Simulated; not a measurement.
A made-up structure of C₂H₅NSi, closed shell:

N1  (0.534, 0.203, -0.034)
Si2  (-0.228, 1.306, -1.079)
C3  (-0.032, -1.470, 0.278)
C4  (-0.276, -0.650, 1.319)
H5  (0.486, 2.341, -1.737)
H6  (-1.613, 1.287, -1.391)
H7  (1.518, 0.470, -0.014)
H8  (-0.258, -2.515, 0.090)
H9  (-0.770, -0.795, 2.275)
(Å)

It is relaxed with PBE-D4/def2-SVP and then PBE0-D4/def2-TZVP. Atoms count as bonded within 1.22 times the sum of their covalent radii (H–H: 0.88 Å). The end point is not checked to be a true minimum.

**Question.** Does its bonding change? (A judgement: the text doesn't fix the answer.)

**Answer.** Computed: Yes. Formed: N1–C3, N1–C4; broken: none.

Where it ends: The first stage lowers the energy by 3.42 eV in 14 steps. It ends as C₂H₅NSi ([SiH2][NH]1[CH][CH]1):
```csv
atom,x (Å),y (Å),z (Å)
N1,0.4684,0.1413,0.1536
Si2,-0.5683,1.5816,-0.6235
C3,-0.0891,-1.2210,0.1611
C4,-0.1716,-0.5965,1.2721
H5,0.4912,1.8204,-1.6941
H6,-1.3618,0.5402,-1.4131
H7,1.4826,0.1853,0.2029
H8,-0.3389,-1.9459,-0.5920
H9,-0.5520,-0.3284,2.2403
```

Labels in which every atom is bracketed show which atoms are joined, not bond orders.

For scale, one of the runs: PBE0-D4/def2-TZVP relaxation, 160 basis functions, launched by `dft run in.yaml --threads 2 --pin off --events-out ev --progress --plain --max-ram 4352MiB`. Hardware: 2 CPU threads of an Arm Neoverse V1, shared host. Wall time about 38 s.
